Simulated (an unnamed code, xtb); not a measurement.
## CH2BBrF+: which of two structures lies lower

Structure X is a singlet given by its coordinates and structure Y is `FB[CH+]Br`, a singlet. Both are isolated ions in the gas phase, relaxed with PBE0-D3(BJ)/def2-SVP; the shapes shown needn't be the lowest conformers.

X (Å):

```xyz
6

C    -1.6348   -0.1015   -0.4905
B    -1.5507    1.0833   -1.4177
Br    0.2664    0.7216   -0.6544
F    -1.9903    1.9468   -2.2241
H    -1.9763    0.0106    0.5483
H    -1.6052   -1.1305   -0.8760
```

Close contacts (Å): C1–B2 1.51, C1–Br3 2.08, B2–Br3 2.00, B2–F4 1.26, C1–H5 1.10, C1–H6 1.10.

Y (Å):

```xyz
6

C    -0.4892   -1.1263   -0.1853
B    -1.8404   -0.2932   -0.0090
Br   -0.2737   -2.7226    0.5214
F    -1.9916    0.4736    1.0168
H    -2.6592   -0.4503   -0.8842
H     0.3336   -0.7839   -0.8387
```

Question: Estimate which is lower in electronic energy at CCSD(T)/def2-TZVP, and by roughly how much.

Answer: The CCSD(T)/def2-TZVP calculation puts structure X lower, by 30.7 kcal/mol.

How the difference moves with the method:

```tsv
level	geometry	E(Y) − E(X) (kcal/mol)	departure from the last row (kcal/mol)	job, with rough time for the two
GFN2-xTB	GFN2-xTB	+23.2	−7.5	optimisation
HF/STO-3G	GFN2-xTB	+33.6	+2.9	single point, 1.3 s
r2SCAN-D4/def2-SVP	GFN2-xTB	+34.6	+3.9	single point, 8.4 s
PBE0-D3(BJ)/def2-SVP	PBE0-D3(BJ)/def2-SVP	+34.5	+3.8	optimisation, 2.2 min
HF/def2-TZVP	PBE0-D3(BJ)/def2-SVP	+25.6	−5.1	part of the CCSD(T) run
MP2/def2-TZVP	PBE0-D3(BJ)/def2-SVP	+35.0	+4.3	part of the CCSD(T) run
CCSD(T)/def2-TZVP	PBE0-D3(BJ)/def2-SVP	+30.7		single point, 5.4 min
```

The levels shown agree on the order. The largest departure from CCSD(T)/def2-TZVP is that of GFN2-xTB, 7.5 kcal/mol.

With harmonic frequencies from PBE0-D3(BJ)/def2-SVP (ideal gas, rigid rotor, one conformer each, 298.15 K, 1 atm): on the last row, ΔE + ΔZPE = +29.1, ΔH = +29.4, ΔG = +28.5 kcal/mol.

The T1 diagnostic of structure Y is large, so the coupled-cluster value is less sure. The correlated steps freeze 12 core orbitals; the filled d shell of Br is correlated, in a basis made for valence electrons. Mirror images aren't counted in ΔG. Programs: unnamed code, xtb 6.7.1; the last row on 1 thread of AMD EPYC (Zen 3) on a shared host.

Wall time of the runs with 6 atoms in the input: unnamed code (10 runs), 0.6 s to 2.8 min each. They ran on one thread of AMD EPYC (Zen 3). The times give a sense of scale. The machines were shared with other jobs. The unnamed code was a development build.
